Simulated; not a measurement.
Ideal-gas functions of CH3FSSiZn, SMILES `F[CH]1S[SiH2][Zn]1` at 500 K and 1 bar, from a frequency run at PBE0-D4/def2-TZVP.

Molar mass 159.58 g/mol, point group C1 (symmetry number 1), electronic degeneracy 1, moments of inertia 201.424, 238.312, 388.984 u Å². Harmonic wavenumbers (cm⁻¹, unscaled): 68, 207, 212, 324, 369, 406, 452, 542, 581, 634, 701, 956, 1019, 1024, 1319, 2195, 2213, 3113.

Use S(trans) = R[1.5 ln M + 2.5 ln T − 1.1517]; rotational temperatures θ = 24.2544 K / I; S(rot) = R[ln(√π/σ · √(T³/θAθBθC)) + 1.5]; for each mode x = 1.438777 ν̃/T, S = R[x/(eˣ − 1) − ln(1 − e⁻ˣ)] and H = RT x/(eˣ − 1); 1 cm⁻¹ = 0.0119627 kJ/mol; R = 8.31446 J/(mol·K).

Question: By hand: the entropy, in J/(mol·K).

Answer: Translation 182.9. Rotation: θ = 0.1204, 0.1018, 0.0624 K, giving 124.6. Vibration, mode by mode: 21.89, 12.74, 12.55, 9.19, 8.20, 7.48, 6.69, 5.41, 4.95, 4.38, 3.76, 2.11, 1.83, 1.81, 0.91, 0.11, 0.11, 0.01, in all 104.1. Electronic 0.0. Sum 411.6 J/(mol·K).

Question: By hand: H − E and G − E in kJ/mol, counted from the electronic energy.

Answer: Zero-point energy ½ × 16335 × 0.0119627 = 97.7; thermal vibration 27.6; translation, rotation and pV give 4 RT = 16.6. H − E = 141.9 kJ/mol, and G − E = 141.9 − 500 × 411.6/1000 = -63.9 kJ/mol.

Vibration gives 25 % of the entropy, 21.9 J/(mol·K) of it from the mode under 150 cm⁻¹: soft modes count most, and the harmonic formula is weakest for them. The sum counts one conformer and one mirror image; others add a mixing term.

Wall times of runs on this molecule (8 atoms): PBE0-D4/def2-TZVP relaxation, 19 s; PBE0-D4/def2-TZVP vibrational analysis, 65 s. They ran on 4 threads of AMD EPYC 9R45. The hosts were shared with other jobs. The program was a development build.
